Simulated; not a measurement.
Someone proposes this structure and relaxes it. [H8NSi3]+ (intended: bonds 8 H–Si, 3 N–Si), torsions set: Si3-N2-Si4-H10 = -60 deg, Si4-N2-Si3-H7 = 90 deg.

```xyz
12

Si    -1.6164     0.9448    -0.0759
N     -0.1843     0.0937    -0.0094
Si    -0.1115    -1.7324    -0.1027
Si     1.4344     0.9318     0.1626
H     -2.1370     1.4157    -1.3475
H     -2.3717     1.2530     1.1300
H     -0.2070    -2.1645     1.2816
H      1.2005    -1.9689    -0.7025
H     -1.2319    -2.1084    -0.9510
H      1.9898     0.4094     1.4034
H      1.0457     2.3367     0.2478
H      2.1894     0.5890    -1.0363
```
Charge +1, spin multiplicity 1.

Method: PBE0/def2-TZVP, restricted.

After 14 energy evaluations the energy has fallen by 0.78 eV and it rearranges. Against the intended bonding: Newly counted as bonds: Si1–Si4 (3.06 → 2.44 Å), Si1–H11 (3.02 → 1.68 Å). The end point (C1): not proven a minimum (small imaginary modes left: 21i cm⁻¹).

Final geometry:
Bonds (Å): Si1–N2 1.708, Si1–Si4 2.440, Si1–H5 1.473, Si1–H6 1.473, Si1–H11 1.679, N2–Si3 1.781, N2–Si4 1.708, Si3–H7 1.478, Si3–H8 1.478, Si3–H9 1.479, Si4–H10 1.473, Si4–H11 1.679, Si4–H12 1.473; angles (°): N2–Si1–Si4 44.4, N2–Si1–H5 118.7, N2–Si1–H6 119.2, N2–Si1–H11 87.8, Si4–Si1–H5 118.5, Si4–Si1–H6 118.5, Si4–Si1–H11 43.4, H5–Si1–H6 117.4, H5–Si1–H11 102.1, H6–Si1–H11 101.8, Si1–N2–Si3 133.9, Si1–N2–Si4 91.2, Si3–N2–Si4 134.9, N2–Si3–H7 108.3, N2–Si3–H8 106.1, N2–Si3–H9 105.5, H7–Si3–H8 111.8, H7–Si3–H9 111.9, H8–Si3–H9 112.8, Si1–Si4–N2 44.4, Si1–Si4–H10 118.6, Si1–Si4–H11 43.4, Si1–Si4–H12 118.5, N2–Si4–H10 119.2, N2–Si4–H11 87.8, N2–Si4–H12 118.7, H10–Si4–H11 101.8, H10–Si4–H12 117.4, H11–Si4–H12 102.1, Si1–H11–Si4 93.2.

The intended structure (bonds 8 H–Si, 3 N–Si) lies 0.009 eV higher at this level. Bonds are judged by distance (1.2 times the sum of covalent radii, 1.32 for bridging hydrogen, 1.5 where pieces are held stiffly; atoms across a flat four-ring of two O, N, S or halogen bridges, and doubly bridged s-block atoms, are not joined).
